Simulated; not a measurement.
Gas-phase electronic energies from the program, PBE0-D4/def2-TZVP geometries. CBS: MP2 limit from def2 TZ/QZ plus the TZ coupled-cluster correction, frozen cores. DFT in def2-TZVPP. B3LYP here is the variant with VWN-RPA as its local correlation; programs differ in this. For Ge outer-core shells are correlated without core-valence functions, which leaves a few kJ/mol of doubt a bond. Scalar relativity is left out up to krypton. Each species was taken in one conformer, which may not be the lowest. Close contacts that the SMILES don't draw, and that count in the energies: S···Al 2.57 Å in `C=[C]([AlH2])[SiH2]S`.

`[F][GeH]([AlH2])[SiH3]` + `C=C[SiH2]S` → `C=[C]([AlH2])[SiH2]S` + `[F][GeH2][SiH3]`  (formal exchange of groups at the Al–Ge bond)

`[F][GeH]([AlH2])[SiH3]`:

```xyz
10

F    -1.766    0.809    1.278
Ge   -0.304    0.766    0.289
Al    1.585    0.051    1.747
Si   -0.856   -0.642   -1.567
H    -0.161    2.217   -0.234
H     3.039    0.002    1.113
H     1.329   -0.376    3.250
H    -2.071   -0.149   -2.266
H     0.293   -0.644   -2.512
H    -1.087   -2.034   -1.097
```

`C=C[SiH2]S`:

```xyz
10

C     0.000   -1.704    0.419
C     0.650   -0.629   -0.020
Si   -0.238    0.835   -0.731
S     0.153    2.626    0.375
H    -1.084   -1.773    0.369
H     0.515   -2.561    0.843
H     1.736   -0.604    0.058
H    -1.689    0.514   -0.761
H     0.239    1.172   -2.096
H    -0.283    2.124    1.544
```

`C=[C]([AlH2])[SiH2]S`:

Z-matrix (Å, degrees):
```
Al
C 1 1.997
S 1 2.574 2 82.4
Si 1 2.941 2 37.9 3 17.4
H 1 1.591 2 118.6 3 -102.5
H 1 1.591 2 116.5 3 97.8
C 2 1.334 1 133.0 3 153.2
H 3 1.346 1 92.4 2 -79.2
H 4 1.488 1 143.2 2 -77.7
H 4 1.484 1 106.6 2 110.3
H 7 1.091 2 123.7 1 -172.5
H 7 1.090 2 122.0 1 7.3
```

`[F][GeH2][SiH3]`:

Cartesian coordinates in Å:
```
F 1.791 -0.075 -1.472
Ge 1.053 0.479 0.016
Si -1.138 -0.461 0.078
H 1.983 -0.011 1.141
H 1.080 2.016 -0.062
H -1.918 0.016 -1.092
H -1.806 -0.022 1.332
H -1.045 -1.942 0.058
```

(1) Is it downhill or uphill in electronic energy at CCSD(T)/CBS, and by how much? (Best estimate.)

(2) What do these levels give: PBE-D4, B3LYP-D4, PBE, HF/def2-TZVPP, MP2/def2-TZVPP, CCSD/CBS(def2)? (An estimate is asked.)

Largest T1 diagnostic among the species: 0.013.

Answers

(1) Computed: Downhill: ΔE = -4.1 kJ/mol.

(2) The calculation gave: PBE-D4 -7.4, B3LYP-D4 -2.1, PBE -1.7, HF/def2-TZVPP 13.9, MP2/def2-TZVPP -13.8, CCSD/CBS(def2) 0.8 kJ/mol.

In def2-TZVPP, CCSD(T) changes the Hartree–Fock value by −20.6 kJ/mol (the triples alone add −4.9 kJ/mol) and MP2 changes it by −27.7 kJ/mol. The D4 term adds −9.5 kJ/mol with B3LYP and −4.8 kJ/mol with PBE0; it sums over pairs of atoms, weighted by their polarisabilities, and B3LYP, whose exchange is more repulsive, gets the larger term.

Wall times of runs on species here (8 to 12 atoms): PBE-D4/def2-TZVPP single point (4 runs), 2.1 to 3.9 s each on 2 to 4 threads; PBE0-D4/def2-TZVPP single point (4 runs), 2.6 to 4.7 s each on 2 to 4 threads; B3LYP-D4/def2-TZVPP single point (4 runs), 3.5 to 7.5 s each on 2 to 4 threads; PBE0-D4/def2-TZVP relaxation (4 runs), 20 to 46 s each on 2 to 4 threads; CCSD(T)/def2-TZVPP single point (4 runs), 7 s to 2.7 min each on 2 to 4 threads, plus one NVIDIA H100 GPU for one of the runs; PBE0-D4/def2-TZVP vibrational analysis (3 runs), 82 s to 3.7 min each on 2 to 4 threads. They ran on various AMD EPYC and Arm Neoverse processors (where recorded). Some hosts and some GPUs were shared, and the program was a development build.
